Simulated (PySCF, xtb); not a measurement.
C₃H₈OSi, SMILES [SiH2](C=C)OC. One conformer was computed; it need not be the lowest.

Harmonic wavenumbers (cm⁻¹) from GFN2-xTB (xtb) at its own minimum, in rising order: 71, 98, 109, 117, 241, 373, 410, 584, 601, 673, 758, 805, 825, 920, 1010, 1037, 1135, 1139, 1161, 1285, 1412, 1421, 1485, 1491, 1674, 2166, 2209, 2943, 2957, 2987, 3038, 3067, 3112.

What does PySCF with PBE-D3(BJ)/def2-SVP give at its own minimum? (An estimate is asked for; the answer gives what the named calculation found.)

57, 104, 119, 128, 222, 397, 401, 642, 667, 687, 746, 868, 942, 951, 980, 1003, 1125, 1136, 1174, 1231, 1365, 1422, 1423, 1427, 1620, 2118, 2128, 2909, 2976, 3035, 3051, 3069, 3151. Paired by order, the mean absolute difference is 34 cm⁻¹ and the zero-point energies are 61.9 and 61.9 kcal/mol.
